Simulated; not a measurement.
Frontier orbitals of C2H6BrGaS (`C[CH2][Ga]([SH])[Br]`).

```xyz
11

C    -0.0321   -0.8818    1.3889
C     0.2816   -0.9679   -0.0989
Ga    0.0148    0.7158   -1.0679
S    -0.6787    2.5695   -0.1108
Br    0.4198    0.8701   -3.3288
H     0.5971   -0.1456    1.8946
H    -1.0712   -0.5962    1.5689
H     0.1312   -1.8436    1.8832
H     1.3184   -1.2705   -0.2746
H    -0.3381   -1.7190   -0.5979
H    -0.6429    3.2692   -1.2568
```

Total charge 0; spin multiplicity 1. Correlated methods include outer-core shells of Br, Ga, which these sets cover unevenly. Scalar relativity is left out up to krypton. The structure was optimised at the PBE0-D4/def2-TZVP level. It is one conformer, not always the lowest. Basis def2-TZVPP.

Orbital energies of one run (eV). Highest occupied ones, from the top: -6.36, -6.49, -7.12, -7.26, -7.64, -8.70, -9.30, -9.75, -10.02, -11.06, -11.19, -15.23, -17.65, -18.53. Empty: -1.69, -1.42, -0.50, 0.53, 0.90, 1.73.

(1) Which functional gave them?
A. BHLYP
B. CAM-B3LYP
C. LC-ωPBE
D. BLYP

Answers

(1) D. HOMO energies: BLYP -6.36, BHLYP -8.80, CAM-B3LYP -9.06, LC-ωPBE -10.49 eV.

LC-ωPBE has ω = 0.4 bohr⁻¹.

Wall times of runs on this molecule (11 atoms): LC-wPBE/def2-TZVPP single point, 5.5 s; PBE0-D4/def2-TZVPP single point, 7.5 s; PBE0-D4/def2-TZVP relaxation, 1.7 min; PBE0-D4/def2-TZVP vibrational analysis, 6.1 min. They ran on 4 threads of Arm Neoverse V1. The hosts were shared, so the times are rough. The program was a development build.
